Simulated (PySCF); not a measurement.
NbSe(OMe)3: computed shieldings and shifts

NbSe(OMe)3, C3H9NbO3Se, point group C1.

Geometry (Å), atoms numbered from 1 in this order:
```xyz
17

Nb   -0.022    0.009    0.151
Se   -0.050   -0.008    2.446
O     1.615   -0.689   -0.411
C     2.879   -1.199   -0.130
H     3.022   -1.308    0.959
H     3.657   -0.525   -0.524
H     3.003   -2.187   -0.605
O    -0.226    1.774   -0.422
C    -0.387    3.127   -0.135
H    -0.369    3.300    0.954
H    -1.350    3.486   -0.536
H     0.423    3.711   -0.602
O    -1.437   -1.043   -0.457
C    -2.481   -1.930   -0.206
H    -2.710   -1.967    0.873
H    -2.211   -2.943   -0.546
H    -3.385   -1.610   -0.750
```

GIAO calculations in PySCF 2.14.0 with density-fitted response routines on the PBE0-D3(BJ)/def2-SVP structure: isolated species, scalar relativity only through the core potential, equivalent atoms averaged; basis pcSseg-1 (def2-TZVP on Nb).

(1) Give the isotropic shieldings (ppm) with KT2, PBE0.

(2) And the chemical shifts, against references computed in the same way?

(3) Which part of the shielding of Se2 depends on the functional?

Answers

(1) 
| atoms | environment | KT2 | PBE0 |
| --- | --- | --- | --- |
| Se2 | selenium bonded to Nb | -54 | -302 |
| O3/O8/O13 | oxygen bonded to C, Nb | 50.7 | 65.0 |
| C4/C9/C14 | carbon bonded to O, 3 H | 108.1 | 111.8 |
| H5/H6/H7/H10/H11/H12/H15/H16/H17 | hydrogen on a carbon bonded to O | 26.44 | 26.67 |
| HOMO–LUMO gap (eV) | – | 3.67 | 5.51 |

(2) 
```json
{"atoms": "Se2", "nucleus, reference": "⁷⁷Se, Me2Se", "KT2": "1775", "PBE0": "2072"}
{"atoms": "O3/O8/O13", "nucleus, reference": "¹⁷O, H2O", "KT2": "280.0", "PBE0": "269.5"}
{"atoms": "C4/C9/C14", "nucleus, reference": "¹³C, TMS", "KT2": "75.1", "PBE0": "72.6"}
{"atoms": "H5/H6/H7/H10/H11/H12/H15/H16/H17", "nucleus, reference": "¹H, TMS", "KT2": "4.73", "PBE0": "4.60"}
```

(3) Diamagnetic: KT2 3010, PBE0 3006 ppm; paramagnetic: KT2 -3064, PBE0 -3309 ppm. The diamagnetic part, set mainly by inner electrons, hardly moves; the paramagnetic part goes with low-lying magnetically allowed excitations and carries the spread.

Nb is described by an effective core potential, so it has no shielding of its own here; spin–orbit effects on the atoms bonded to it, which can be large, are absent, and the values of these neighbours are rough. Relativistic effects, spin–orbit coupling among them, are left out; they matter for Se and for the light atoms bonded to it. Unscaled 17O shifts of doubly bonded oxygen tend to come out too high, by tens of ppm or more. Experimental scales use liquid or dissolved standards, which lie at an offset from isolated H2O (liquid H2O: subtract about 36 ppm).

Wall time of the runs with 17 atoms in the input: KT2/pcSseg-1 Nb:def2-TZVP NMR shielding, 80 s; PBE0/pcSseg-1 Nb:def2-TZVP NMR shielding, 80 s. They ran on one thread of Arm Neoverse V1. The times give a sense of scale, and aren't a controlled comparison. The hosts were shared, so the times are rough.
